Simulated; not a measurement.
Reactions of C2H8BNSn (`BC(N)=[CH][SnH3]`).

Gas-phase electronic energies from the program, PBE0-D4/def2-TZVP geometries. CBS: MP2 limit from def2 TZ/QZ plus the TZ coupled-cluster correction, frozen cores. This one scheme is used for every species, atoms too. Double bonds are as drawn, so ΔE can hold a change between cis and trans. DFT in def2-TZVPP. B3LYP here is the variant with VWN-RPA as its local correlation; programs differ in this. Open shells (•) are unrestricted, without spin–orbit coupling. Spin–orbit coupling would lower the free atoms: a little for B, C; strongly for Sn. def2 core potentials past Kr. For Sn outer-core shells are correlated without core-valence functions, so the limit isn't a true one: a few kJ/mol of doubt a bond, and 10 to 20 or more in all where bonds break to atoms. One conformer a species, not always the lowest.

```tsv
reaction	CCSD(T)/CBS(def2) (kcal/mol)
`B/C(N)=[CH]/[SnH3]` + `C=CCN` → `BNCC=C` + `N/C=[CH]/[SnH3]`	-33.2
`B/C(N)=[CH]/[SnH3]` + `C#CC` → `BC#CC` + `N/C=[CH]/[SnH3]`	?
`B/C(N)=[CH]/[SnH3]` → B• + 2 C• + 8 H• + N• + Sn•	?
`B/C(N)=[CH]/[SnH3]` + `FC1C[SiH2]1` → `B[Si@@H]1C[C@H]1F` + `N/C=[CH]/[SnH3]`	5.5
`B/C(N)=[CH]/[SnH3]` + `FC[SiH3]` → `BC(F)[SiH3]` + `N/C=[CH]/[SnH3]`	1.7
`B/C(N)=[CH]/[SnH3]` + H₂ → `N/C=[CH]/[SnH3]` + BH₃	2.7
`B/C(N)=[CH]/[SnH3]` + `NB[SiH2]Cl` → `B[SiH](Cl)BN` + `N/C=[CH]/[SnH3]`	?
`B/C(N)=[CH]/[SnH3]` + `NB(O)Cl` → `BOB(N)Cl` + `N/C=[CH]/[SnH3]`	-22.9
`B/C(N)=[CH]/[SnH3]` + BH₃ → `B/C=C(/B)N` + `[SnH4]`	-12.1
```

Problem. Fill in the missing values. (Estimate.)

Solution. The program gave: `B/C(N)=[CH]/[SnH3]` + `C#CC` → `BC#CC` + `N/C=[CH]/[SnH3]`: -8.1 kcal/mol; `B/C(N)=[CH]/[SnH3]` → B• + 2 C• + 8 H• + N• + Sn•: +1057.7 kcal/mol; `B/C(N)=[CH]/[SnH3]` + `NB[SiH2]Cl` → `B[SiH](Cl)BN` + `N/C=[CH]/[SnH3]`: +7.7 kcal/mol.

Largest T1 diagnostic: 0.017, for `B[Si@@H]1C[C@H]1F`.

Wall-clock times of runs on species here (2 to 13 atoms): PBE0-D4/def2-TZVPP single point (18 runs), 0.05 to 11 s each on 2 to 4 threads, plus one NVIDIA H100 GPU for one of the runs; PBE0-D4/def2-TZVP vibrational analysis (14 runs), 0.15 s to 5.3 min each on 2 to 4 threads. They ran on various AMD EPYC, Arm Neoverse and Intel Xeon processors (where recorded). Some hosts and some GPUs were shared with other jobs. The program was a development build.
